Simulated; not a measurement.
Energy landscape of H2N (cation, charge +1), singlet (an excited state: the ground state is a triplet): symmetric bend, bond length relaxed. Scanned: H-N-H angle. Other coordinates (N-H bond length) were minimised at B3LYP/def2-TZVP.

Calculation: CCSD(T) on RHF/aug-cc-pVQZ, frozen core.

Scanned values (°): 180, 169.60, 161.60, 153.60, 145.60, 137.60, 129.60, 121.60, 113.60, 105.60, 97.60, 89.60, 81.60, 73.60, 65.60, 60.

**Question.** Locate the minima and the barriers on this grid.

**Answer.** Lower than their neighbours: 105.60° (0.0 mEh). Higher than their neighbours: 180° (32.7 mEh, end of the scan), 60° (57.5 mEh, end of the scan). The whole profile spans 57.5 mEh.
